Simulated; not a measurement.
Correlation energies from several functionals, in hartree. Species: Cn [Rn] 5f14 6d10 7s2; Cu [Ar] 3d10 4s1; Xe [Xe]. Calculated with a radial shooting solver on a logarithmic mesh with Libxc functionals: non-relativistic Kohn-Sham, r2SCAN, spin-polarised, spherical densities, point nucleus; meta-GGA in the generalised Kohn-Sham scheme. Every spin shell is full or empty, so the densities are truly spherical. Functionals are evaluated on that one density, not self-consistently.

| functional | Cn | Cu | Xe |
|---|---|---|---|
| PW92 | -12.205 | -2.5449 | -5.1786 |
| VWN5 | -12.251 | -2.5572 | -5.2005 |
| PZ | -12.223 | -2.5400 | -5.1792 |
| PBE | -7.4228 | -1.3434 | -2.9187 |
| P86 | -8.2968 | -1.5265 | -3.3098 |
| PW91 | -7.9270 | -1.4583 | -3.1492 |
| TPSS | -7.4180 | -1.3460 | -2.9207 |
| SCAN | -7.4713 | -1.3647 | -2.9039 |
| r2SCAN | -7.4711 | -1.3718 | -2.9218 |
| Tao-Mo | -7.2939 | -1.2797 | -2.8200 |

Cost: 3 timed runs behind this needed 0.28 to 0.53 s of wall time each, on one thread (processor not recorded).
